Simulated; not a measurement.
Frontier orbitals of `COC(C)(C)OC`.

The species carries charge 0 and has multiplicity 1. Geometry: relaxed with PBE0-D4/def2-TZVP. It is one conformer, not always the lowest. Basis def2-TZVPP, the Gaussian-basis code of the program.

(1) Compute the vertical ionisation energy as the energy of the cation minus that of the neutral molecule, at each level. (An estimate is asked.)

Answers

(1) The calculation gave: 
```csv
level,IE (eV),difference from CCSD(T)/CBS(def2)
PBE-D4/def2-TZVPP,9.10,-1.08
r2SCAN-D4/def2-TZVPP,9.26,-0.92
PBE0-D4/def2-TZVPP,9.58,-0.60
B3LYP-D4/def2-TZVPP,9.61,-0.57
ωB97X-V/def2-TZVPP,9.86,-0.32
ωB97M-V/def2-TZVPP,9.85,-0.33
B2PLYP/def2-TZVPP,9.92,-0.25
HF/def2-TZVPP,8.81,-1.37
MP2/def2-TZVPP,10.46,0.28
CCSD/def2-TZVPP,9.99,-0.19
CCSD(T)/def2-TZVPP,10.01,-0.17
HF/def2-QZVPP,8.81,-1.37
MP2/def2-QZVPP,10.56,0.38
HF/CBS(def2),8.81,-1.37
MP2/CBS(def2),10.63,0.45
CCSD/CBS(def2),10.16,-0.02
CCSD(T)/CBS(def2),10.18,0.00
```

B3LYP here is the variant with VWN-RPA as its local correlation; programs differ in this.

Wall-clock times of runs on this molecule (19 atoms): PBE-D4/def2-TZVPP single point, 5.5 s; CCSD(T)/def2-TZVPP single point, 30 s. They ran on one NVIDIA H100 GPU, with 2 threads of AMD EPYC 7R13. The hosts and some GPUs were shared with other jobs. The program was a development build.
